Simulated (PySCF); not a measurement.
Intended: C₃H₂F₄, charge -1, doublet, at the geometry of the source list (a state made from the parent by changing its charge; the spin is typed, not shown lowest) (a gas-phase anion, which may not be bound at this level), CASSCF(7,5)/6-31G (PySCF).

Input for PySCF:
```python
from pyscf import gto, scf, mcscf
import numpy

mol = gto.M(
    atom='''
C     1.35920000   -0.36380000   -0.28160000
C     0.37270000    0.31320000    0.27120000
F     0.58510000    1.32490000    1.12640000
C    -1.10350000    0.06690000    0.03700000
F    -1.74640000   -0.26430000    1.16270000
F    -1.72250000    1.14140000   -0.46540000
F    -1.29090000   -0.93460000   -0.83060000
H     1.16540000   -1.16920000   -0.96420000
H     2.38100000   -0.11450000   -0.05550000
''',
    basis='6-31g',
    charge=-1,
    spin=1,
    verbose=3,
)

mf = scf.ROHF(mol)
mf.kernel()
mc = mcscf.CASSCF(mf, 5, 7)
mc.fix_spin_(ss=0.75)
mc.max_cycle_macro = 1
mc.kernel()
occ = numpy.linalg.eigvalsh(mc.fcisolver.make_rdm1(mc.ci, mc.ncas, mc.nelecas))[::-1]
ss = mc.fcisolver.spin_square(mc.ci, mc.ncas, mc.nelecas)[0]
print('natural occupations', occ.round(4), ' <S^2>', round(ss, 4))
```

It wrote (shortened):

```
converged SCF energy = -512.24628835178
CASSCF energy = -512.253552243780
CASCI E = -512.253552243780  E(CI) = -9.40436009043361  S^2 = 0.7500000
natural occupations [1.9998 1.9992 1.9889 1.0004 0.0117]  <S^2> 0.75
```

Question: Find the mistake and give the fix.

Answer: max_cycle_macro is too small. The CASSCF stops unconverged after one macro iteration, at -512.25355 Eh; the natural occupations and <S^2> look normal and don't reveal it. Mend: leave the default.
```diff
 mc.fix_spin_(ss=0.75)
-mc.max_cycle_macro = 1
 mc.kernel()
```
The mended run converges to -512.26336 Eh.
